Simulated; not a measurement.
Calculated with an electronic-structure code (gas phase, PBE0-D4/def2-TZVP geometries, no zero-point term in ΔE). CCSD(T)/CBS is the MP2 limit (def2-TZVPP, def2-QZVPP) plus CCSD(T) − MP2 in def2-TZVPP, frozen cores. Functionals use def2-TZVPP. Elements past krypton have def2 core potentials. For Sb outer-core shells are correlated without core-valence functions, which leaves a few kJ/mol of doubt a bond. Each species was taken in one conformer, which may not be the lowest.

Reaction (formal exchange of groups at the Si–N bond): `[OH][SbH][NH][SiH3]` + `BC(=C)O` → `C=C(O)B[SiH3]` + `[NH2][SbH][OH]`

`[OH][SbH][NH][SiH3]`:

Cartesian coordinates in Å:
```
O -0.906 1.897 1.056
Sb 0.591 1.818 -0.227
N 1.006 -0.152 -0.145
Si -0.108 -1.463 -0.303
H -0.615 2.202 1.919
H -0.537 1.611 -1.495
H 1.885 -0.350 0.311
H -1.172 -1.026 -1.240
H 0.599 -2.654 -0.852
H -0.743 -1.882 0.978
```

`BC(=C)O`:

Cartesian coordinates in Å:
```
B -0.448 -1.111 -0.429
C 0.145 0.135 0.242
C 0.106 1.321 -0.389
O 0.719 0.072 1.479
H -0.941 -1.020 -1.511
H -0.416 -2.172 0.131
H 0.514 2.224 0.054
H -0.346 1.385 -1.368
H 0.668 -0.834 1.791
```

`C=C(O)B[SiH3]`:

Cartesian coordinates in Å:
```
C -1.029 0.394 -2.041
C -0.778 0.121 -0.747
O -1.837 -0.117 0.078
B 0.674 0.089 -0.249
Si 1.190 -0.301 1.662
H -0.204 0.585 -2.711
H -2.039 0.428 -2.436
H -1.506 -0.295 0.964
H 1.533 0.310 -1.049
H 0.003 -0.558 2.538
H 1.930 0.849 2.252
H 2.061 -1.506 1.737
```

`[NH2][SbH][OH]`:

```xyz
7

N    -0.161   -1.162    0.416
Sb    0.744    0.631    0.392
O     0.080    1.234   -1.362
H     0.359   -1.921    0.829
H    -1.137   -1.216    0.666
H    -0.541    1.496    1.129
H     0.656    0.936   -2.070
```

```tsv
level	ΔE (eV)
PBE-D4	0.58
PBE0-D4	0.65
PBE	0.56
PBE0	0.64
CCSD/def2-TZVPP	0.82
CCSD(T)/def2-TZVPP	0.80
HF/CBS(def2)	0.98
MP2/CBS(def2)	0.90
```

Problem. What does CCSD(T)/CBS give? (Best estimate.)

Solution. The calculation gave: +0.80 eV. The listed levels differ from it by -0.22, -0.15, -0.24, -0.16, 0.02, 0.00, 0.18, 0.10 eV.

Largest T1 diagnostic among the species: 0.014.

In def2-TZVPP, CCSD(T) changes the Hartree–Fock value by −0.17 eV (the triples alone add −0.02 eV) and MP2 changes it by −0.07 eV. From PBE to PBE0 (25 % exact exchange), in def2-TZVPP and without D4, ΔE moves by +0.08 eV. The D4 term adds +0.03 eV with B3LYP and +0.02 eV with PBE0; it sums over pairs of atoms, weighted by their polarisabilities, and B3LYP, whose exchange is more repulsive, gets the larger term.

B3LYP here is the variant with VWN-RPA as its local correlation; programs differ in this.

CCSD(T)/CBS has its own doubt, a few kJ/mol and more with outer-core shells, so smaller differences from it don't rank the levels.

Wall-clock times of runs on species here (7 to 12 atoms): PBE-D4/def2-TZVPP single point (4 runs), 2.2 to 13 s each on 2 to 4 threads; PBE0-D4/def2-TZVPP single point (4 runs), 2.4 to 15 s each on 2 to 4 threads; MP2/def2-QZVPP single point (4 runs), 17 to 74 s each on 2 to 4 threads; PBE0-D4/def2-TZVP relaxation (4 runs), 25 to 92 s each on 2 to 4 threads; CCSD(T)/def2-TZVPP single point (4 runs), 71 s to 4.9 min each on 2 to 4 threads; PBE0-D4/def2-TZVP vibrational analysis (2 runs), 80 s to 6.5 min each on 2 threads. They ran on various Arm Neoverse and Intel Xeon processors. The hosts were shared, so the times are rough. The program was a development build.
